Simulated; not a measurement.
Task: Ac58+, configuration [Ar] 3d10 4s2 4p1. All-electron calculation, scalar-relativistic Kohn-Sham, PBE, spin-unpolarised, spherical densities, point nucleus. Program: a radial shooting solver on a logarithmic mesh with Libxc functionals. Some entries of the table are withheld. Estimate them.

| orbital | occ. | eigenvalue (eV) | r(max) (bohr) |
|---|---|---|---|
| 1s | 2 | -110565.2 | 0.008602 |
| 2s | 2 | -23160.09 | 0.05070 |
| 2p | 6 | -19988.28 | (1) |
| 3s | 2 | -8144.612 | 0.1421 |
| 3p | 6 | -7247.019 | (2) |
| 3d | 10 | (3) | 0.1167 |
| 4s | 2 | (4) | (5) |
| 4p | 1 | -3668.550 | (6) |

Result: 
(1) 2p r(max) (bohr): 0.04297
(2) 3p r(max) (bohr): 0.1436
(3) 3d eigenvalue (eV): -6468.117
(4) 4s eigenvalue (eV): -4007.973
(5) 4s r(max) (bohr): 0.2984
(6) 4p r(max) (bohr): 0.3106

Run time: the calculation behind this needed 0.11 s of wall time on one thread (processor not recorded).
